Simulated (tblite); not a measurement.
Compound: C2H13Si4 (doublet state).
Cartesian coordinates in Å at the GFN2-xTB level; atoms count from 1:
```
atom  x, y, z in Å
C1    -0.7262    1.4043   -1.0297
Si2   -1.2013    0.3886    0.5138
Si3   -3.2684   -0.6198    0.1625
Si4    0.5527   -1.1129    1.0314
C5     1.9160   -0.9614   -0.1829
Si6    3.3091    0.2697   -0.1590
H7    -1.4916    2.1347   -1.2788
H8    -0.5906    0.7633   -1.8969
H9     0.2045    1.9432   -0.8775
H10   -1.2987    1.3892    1.6016
H11   -3.8952   -1.0304    1.4212
H12   -3.1441   -1.8277   -0.6598
H13   -4.2402    0.2389   -0.5219
H14   -0.0296   -2.4662    1.0291
H15    1.0134   -0.8297    2.3958
H16    1.8010   -1.5271   -1.0997
H17    4.2376   -0.0038   -1.2611
H18    2.8144    1.6502   -0.3142
H19    4.0275    0.2062    1.1187
```

Level: GFN2-xTB in tblite, geometry and Hessian alike; calculated harmonic values, unscaled, isolated species. This tight-binding method is rough: wavenumbers can miss measured ones by several per cent, in bad cases by 10 to 20. Modes of hydrogen on silicon can be 10 to 20 % off. One conformer, not necessarily the lowest. Open shells enter through the occupations alone, without spin polarisation, and single modes of such species can be off by tens of per cent. The optimisation stopped once no atom felt more than 0.01 eV/Å.

Lowest wavenumbers of the output (negative numbers stand for imaginary wavenumbers):
```
mode    cm-1
  1     -33.8
  2      -9.3
  3      25.1
  4      53.5
  5      84.8
  6     109.8
  7     131.9
  8     146.2
  9     164.3
 10     186.8
```

Task: Is this structure a minimum?

Result: Not by this Hessian. 1 mode is imaginary beyond 20i (34i cm⁻¹), and 1 more slightly so (9.3i). The curvature is small, so loose convergence or finite differences may be the whole cause.

Task: Which atoms move in the imaginary modes?

Result: 34i: H18 (hydrogen on silicon) 33 %, H19 (hydrogen on silicon) 33 %, H17 (hydrogen on silicon) 32 %; 9i: Si3 (silicon bonded to Si and 3 H) 22 %, Si6 (silicon bonded to C and 3 H) 18 %, Si4 (silicon bonded to C, Si and 2 H) 17 %, C1 (carbon bonded to Si and 3 H) 15 %. These are shares of the mass-weighted motion.

Task: What is the remedy?

Result: Step along such a mode in both directions, optimise again with tighter thresholds and repeat the frequencies. The zero-point energy of this point (76.7 kcal/mol) counts the 49 real modes alone, and thermal corrections from it aren't those of a minimum.

The run took 2.3 s wall on one thread of an AMD EPYC (shared host). This covers the Hessian and the dipole derivatives.
